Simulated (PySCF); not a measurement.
Calculated properties of `Cn1c(C#N)cc[n+]1C`

Compound: C6H8N3 (charge +1).
Numbering: `[CH3:1][n:2]1[c:3]([C:4]#[N:5])[cH:6][cH:7][n+:8]1[CH3:9]` (hydrogens: H10, H11, H12 on C1; H13 on C6; H14 on C7; H15, H16, H17 on C9)

Among its groups: nitrile.

**GFN2-xTB geometry**

```
Point group of the GFN2-xTB geometry                  : Cs
Rotational constants A, B, C of the GFN2-xTB geometry : 3.411, 1.348, 0.978 GHz
```

From PBE0/def2-SVPD ground state and vertical TDDFT (core frozen in the response) (PySCF):

```
HOMO energy                                                       : -12.96 eV
LUMO energy                                                       : -6.62 eV
HOMO–LUMO gap                                                     : 6.34 eV
Lowest singlet excitation                                         : 5.68 eV (218 nm, f = 0.267)
Strongest line among the 6 lowest singlet transitions             : S1 at 5.68 eV (218 nm, f = 0.267)
Lowest triplet excitation (Tamm–Dancoff)                          : 3.97 eV
Static isotropic polarisability                                   : 83.4 au
Electronic spatial extent ⟨r²⟩ about the centre of nuclear charge : 1139 bohr²
```

From PBE0/pcSseg-1 ground state and GIAO shieldings, non-relativistic (PySCF):

```
Lowest Hirshfeld atomic charge                              : -0.11 e on N5
Highest Hirshfeld atomic charge                             : +0.11 e on H13/H14
13C chemical shifts (computed TMS as zero) by class         : 145.3 (C7), 131.6 (C3), 124.8 (C6), 110.1 (C4), 36.9 (C9), 35.1 (C1) ppm
1H chemical shifts (computed TMS as zero) by class          : 8.16 (H14), 7.52 (H13), 4.40 (H10/H11/H12), 4.30 (H15/H16/H17) ppm
Isotropic shieldings of nuclei other than C and H, by class : -101 (N5), 42 (N2), 44 (N8) ppm
Mayer bond orders between heavy atoms                       : C1–N2 0.92, N2–C3 1.08, C3–C4 1.00, C4–N5 2.94, C3–C6 1.29, C6–C7 1.43, C7–N8 1.23, N8–C9 0.90, N8–N2 1.15
```

Monoisotopic mass of the ion (most abundant isotopes, electron mass counted): 122.0713 u.

The 6 singlets span 5.68 to 7.50 eV, and their oscillator strengths add up to 0.45. With B = h/(8π²I), that is 505.379 GHz u Å² over I, the principal moments of inertia are 148.2, 374.8 and 516.6 u Å² (most abundant isotopes). No computed singlet falls in the visible range (750 to 380 nm, 1.65 to 3.26 eV); S1 lies 2.42 eV above its blue end. The largest Löwdin shares of the HOMO are 0.22 on C6, 0.17 on N5, 0.17 on N8 and 0.16 on C3. The rotational constants make it an asymmetric top with κ = (2B − A − C)/(A − C) = -0.70, nearer the prolate limit (−1). The largest Löwdin shares of the LUMO are 0.19 on N2, 0.18 on C3, 0.16 on N8 and 0.12 on N5. The principal polarisabilities are 51.2, 85.6 and 113.2 au; their mean is the isotropic value. The vertical singlet–triplet gap S1 − T1 is 1.71 eV (TDDFT singlet less Tamm–Dancoff triplet; S1: HOMO→LUMO, weight 0.88; T1: HOMO→LUMO, weight 0.86).

Isolated species at its GFN2-xTB geometry, gas phase. NMR classes are plain means over equivalent atoms (diastereotopic ones count apart unless rotation or inversion swaps them), as if these changed places fast; in this geometry the members of some classes differ.

Wall-clock times with 17 atoms in the input: PBE0/pcSseg-1 NMR shielding, 35 s; TDDFT PBE0/def2-SVPD, 52 s. They ran on one thread of Arm Neoverse V1. The times give a sense of scale, and aren't a controlled comparison. The hosts were shared with other jobs, which can slow a run.
